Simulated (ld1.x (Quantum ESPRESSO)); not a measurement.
**Transferability test, PAW potential for Yb (Z = 70)**

* Element: Yb
* Generator: ld1.x (Quantum ESPRESSO) 7.5
* Type: PAW
* Functional: PBEsol
* Relativity: fully relativistic
* Frozen core: [Kr] 4d10
* Valence charge: 24
* Reference configuration: 4f14 5s2 5p6 5d0 6s2 6p0
* Partial waves: 5s (bound): rcut 2.10, rcutus 2.30 bohr; 6s (bound): rcut 2.10, rcutus 2.30 bohr; 5p (bound): rcut 1.95, rcutus 2.20 bohr; 6p (bound, empty): rcut 1.95, rcutus 2.20 bohr; 5d (bound, empty): rcut 3.05, rcutus 3.75 bohr; 5d channel at 0.75 Ry: rcut 3.05, rcutus 3.75 bohr; 4f (bound): rcut 0.54, rcutus 0.58 bohr; 4f channel at 0.15 Ry: rcut 0.54, rcutus 0.58 bohr
* Local potential: all-electron potential smoothed inside 2.20 bohr (lloc = -1)
* Core correction: a·sin(br)/r model core inside 0.60 bohr
* Augmentation charge: PSQ, radius 0.95 bohr

Open shells are filled in proportion to 2j + 1 (rel_dist='average').

Energies are relative to the spin-unpolarised reference configuration 4f14 5s2 5p6 5d0 6s2 6p0; without spin polarisation the order of configurations can differ from experiment. Not all tests gave a result: test run stopped at test 5 of 7 (negative rho), 1 before it not solved. Left out of the table: 4f13 5s2 5p6 5d0 6s0 6p0 (solver errors, printed error -5642 eV).

```
     valence configuration  charge  ΔE all-electron (eV)  error AE − PS (meV)
  4f14 5s2 5p6 5d0 6s1 6p0      +1                 6.551                 +0.8
  4f14 5s2 5p6 5d0 6s0 6p0      +2                18.681                 +8.7
4f14 5s2 5p6 5d0 6s1.5 6p0    +0.5                 2.609                 +0.2
```

Levels in the configuration 4f14 5s2 5p6 5d0 6s1 6p0:

```csv
level,all-electron (eV),pseudo (eV)
4f j=5/2,-10.530,-10.517
4f j=7/2,-9.212,-9.199
5s j=1/2,-61.679,-61.649
5p j=1/2,-38.653,-38.640
5p j=3/2,-32.532,-32.542
6s j=1/2,-9.262,-9.259
```

The ghost test of this file was not conclusive.

Cost: the run behind this needed 5 s of wall time on one thread (processor not recorded).
